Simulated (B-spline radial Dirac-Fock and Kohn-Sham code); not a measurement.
# Magnetic form factor of the 4d shell of Fr⁴⁵⁺

System: the Fr⁴⁵⁺ ion in the configuration [Kr] 4d6.

Input of the calculation (task.json; shells as n, l, electrons):

```json
{"items": [{
  "Z": 87,
  "q": 45,
  "cfg": [[1, 0, 2], [2, 0, 2], [2, 1, 6], [3, 0, 2], [3, 1, 6], [3, 2, 10], [4, 0, 2], [4, 1, 6], [4, 2, 6]],
  "A": 223,
  "rrms": 5.6951,
  "do": ["scatter"],
  "s": [0.0, 0.05, 0.1, 0.15, 0.2, 0.25, 0.3, 0.35, 0.4, 0.45, 0.5, 0.6, 0.7, 0.8, 0.9, 1.0, 1.1, 1.2, 1.4, 1.6, 1.8, 2.0, 2.5, 3.0, 3.5, 4.0, 5.0, 6.0],
  "pz": [0, 0.1, 0.14, 0.21, 0.3, 0.43, 0.61, 0.88, 1.3, 1.8, 2.6, 3.7, 5.4, 7.7, 11.0, 16.0, 23.0, 33.0, 47.0, 68.0, 98.0],
  "hv_scatter": [2000, 5000, 10000, 17479.3, 30000, 50000, 500000, 1000000]
}]}
```

Launch: `python xray_run.py task.json out`

Calculated with a radial atomic solver, using Dirac-Fock densities. ⟨j_K⟩ is the integral of the 4d radial density with the spherical Bessel function j_K(4πsr), s = sin θ/λ.

| s (Å⁻¹) | ⟨j0⟩ | ⟨j2⟩ | ⟨j4⟩ |
| --- | --- | --- | --- |
| 0 | 1.0000 | 0.0000 | 0.0000 |
| 0.05 | 0.9976 | 0.0010 | 0.0000 |
| 0.1 | 0.9904 | 0.0038 | 0.0000 |
| 0.15 | 0.9785 | 0.0086 | 0.0000 |
| 0.2 | 0.9620 | 0.0151 | 0.0001 |
| 0.25 | 0.9412 | 0.0232 | 0.0002 |
| 0.3 | 0.9163 | 0.0329 | 0.0004 |
| 0.35 | 0.8877 | 0.0439 | 0.0007 |
| 0.4 | 0.8556 | 0.0561 | 0.0012 |
| 0.45 | 0.8204 | 0.0692 | 0.0019 |
| 0.5 | 0.7826 | 0.0830 | 0.0029 |
| 0.6 | 0.7007 | 0.1119 | 0.0056 |
| 0.7 | 0.6135 | 0.1408 | 0.0097 |
| 0.8 | 0.5244 | 0.1681 | 0.0154 |
| 0.9 | 0.4367 | 0.1921 | 0.0228 |
| 1 | 0.3534 | 0.2116 | 0.0316 |
| 1.1 | 0.2766 | 0.2257 | 0.0418 |
| 1.2 | 0.2083 | 0.2340 | 0.0531 |
| 1.4 | 0.1005 | 0.2329 | 0.0769 |
| 1.6 | 0.0323 | 0.2114 | 0.0993 |

Radial moments of the shell: ⟨r²⟩ = 0.1310, ⟨r⁴⟩ = 0.02508, ⟨r⁶⟩ = 0.006312 in powers of bohr.
